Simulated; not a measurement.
Results of a calculation; reference values are marked as such.
Tm III, 67 electrons, occupied as [Xe] 4f13.

Level of theory: Dirac Kohn-Sham, exchange-only PBE, spin-unpolarised, spherical densities, point nucleus; open shells fill j = l - 1/2 first (a radial shooting solver on a logarithmic mesh with Libxc functionals).

Energy parts (hartree):
| part | energy |
|---|---|
| total | -13577.5133 |
| kinetic | 15041.7659 |
| electron-nucleus | -33631.0083 |
| Hartree | 5294.2805 |
| exchange | -282.5513 |

Orbitals (lengths in bohr, moments of r in powers of bohr; r(max) is where P^2 peaks):
1s1/2: occ. 2; eigenvalue (hartree) -2176.819; r(max) 0.01261
2s1/2: occ. 2; eigenvalue (hartree) -367.4495; r(max) 0.07206
2p1/2: occ. 2; eigenvalue (hartree) -350.2308; r(max) 0.05403
2p3/2: occ. 4; eigenvalue (hartree) -314.2036; r(max) 0.06035
3s1/2: occ. 2; eigenvalue (hartree) -82.94715; r(max) 0.2035
3p1/2: occ. 2; eigenvalue (hartree) -75.37808; r(max) 0.1912
3p3/2: occ. 4; eigenvalue (hartree) -67.77090; r(max) 0.2043
3d3/2: occ. 4; eigenvalue (hartree) -54.87194; r(max) 0.1611
3d5/2: occ. 6; eigenvalue (hartree) -53.20938; r(max) 0.1647
4s1/2: occ. 2; eigenvalue (hartree) -16.72431; r(max) 0.4647
4p1/2: occ. 2; eigenvalue (hartree) -13.68221; r(max) 0.4665
4p3/2: occ. 4; eigenvalue (hartree) -11.96484; r(max) 0.4945
4d3/2: occ. 4; eigenvalue (hartree) -6.96438; r(max) 0.4962
4d5/2: occ. 6; eigenvalue (hartree) -6.65208; r(max) 0.5053
5s1/2: occ. 2; eigenvalue (hartree) -2.44963; r(max) 1.092
5p1/2: occ. 2; eigenvalue (hartree) -1.62993; r(max) 1.193
5p3/2: occ. 4; eigenvalue (hartree) -1.41930; r(max) 1.283
4f5/2: occ. 6; eigenvalue (hartree) -0.62397; r(max) 0.4932
4f7/2: occ. 7; eigenvalue (hartree) -0.58000; r(max) 0.4987

The highest occupied level is 4f7/2 at -15.783 eV. For comparison, the ionisation energy in NIST's Atomic Spectra Database is 23.66 eV (semi-empirical). In exact Kohn-Sham theory the highest level is minus the ionisation energy, but local and semilocal functionals leave it too shallow, through self-interaction and a potential that decays too fast; potentials with the right tail come closer.

Beside tabulated values, note that spin-unpolarised runs miss the spin-polarisation part of the exchange energy of open shells.

Cost: the run behind this took 0.23 s (wall time) on one thread (processor not recorded).
